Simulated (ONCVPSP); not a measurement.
# Scattering properties, ONCV potential for Ru (Z = 44)

* Element: ruthenium (Ru)
* Generator: ONCVPSP 4.0.1
* Type: optimised norm-conserving Vanderbilt (ONCV)
* Functional: PBEsol
* Relativity: scalar-relativistic
* Frozen core: [Ar] 3d10 4s2
* Valence charge: 14
* Reference configuration: 4p6 4d7 5s0.75 5p0.25
* Partial waves: 5s: rc 2.90 bohr, ncon 4, nbas 7, qcut 1.9 1/bohr, 3 projectors, debl 3.1 Ha; 4p+5p: rc 2.00 bohr, ncon 4, nbas 9, qcut 7 1/bohr, 3 projectors, debl 3.2 Ha; 4d: rc 2.00 bohr, ncon 4, nbas 9, qcut 8.2 1/bohr, local; f scattering state at 0.22 Ha: rc 2.50 bohr, ncon 4, nbas 9, qcut 4.1 1/bohr, 3 projectors, debl 0.9 Ha
* Local potential: the d channel
* Core correction: Teter function, fcfact 1.5, rcfact 1.75

The phase is arctan(r·R′/R) of the radial function R(r), unwrapped; energies in Ha, scanned from -3 to 5 Ha. A pole is an energy at which the radial function vanishes at the test radius. The pseudo phase is shifted by a multiple of π to meet the all-electron one at the reference energy, and phase errors are pseudo minus all-electron; the curves can meet again beyond the range given. Levels narrower than the energy grid can be missing from the lists of poles.

```csv
channel,radius (bohr),reference energy (Ha),"poles, all-electron","poles, pseudo",unbroken range about the reference energy with phases within 0.05 rad,phase error 1 Ha above the reference energy (rad)
s,2.95,-0.17,"-2.81, 0.61, 4.04","0.60, 4.04",above -2.8,-0.001
p,2.04,-0.04,"-1.53, 4.08","-1.53, 4.08",the whole range,-0.000
d,2.04,-0.21,0.35,0.36,below 1.6,+0.009
f,2.54,0.22,"1.70, 4.44","1.70, 4.41",the whole range,+0.000
```

Note: no bound ghost flagged; GHOST(+) flagged for s at 72.7 eV.

Phases in the p channel:

| E (Ha) | all-electron | pseudo |
| --- | --- | --- |
| -2.98 | 1.238 | 1.238 |
| -2.54 | 1.133 | 1.133 |
| -2.10 | 0.643 | 0.643 |
| -1.66 | -1.440 | -1.440 |
| -1.22 | -1.728 | -1.728 |
| -0.78 | -1.857 | -1.857 |
| -0.34 | -1.995 | -1.995 |
| 0.10 | -2.226 | -2.226 |
| 0.54 | -2.745 | -2.745 |
| 0.98 | -3.634 | -3.634 |
| 1.42 | -4.168 | -4.168 |
| 1.86 | -4.395 | -4.395 |
| 2.30 | -4.513 | -4.513 |
| 2.74 | -4.585 | -4.585 |
| 3.18 | -4.636 | -4.636 |
| 3.62 | -4.676 | -4.676 |
| 4.06 | -4.711 | -4.711 |
| 4.50 | -4.742 | -4.742 |
| 4.94 | -4.774 | -4.775 |

Time and hardware: the ONCVPSP run behind this took 6 s of wall time on one thread (processor not recorded).
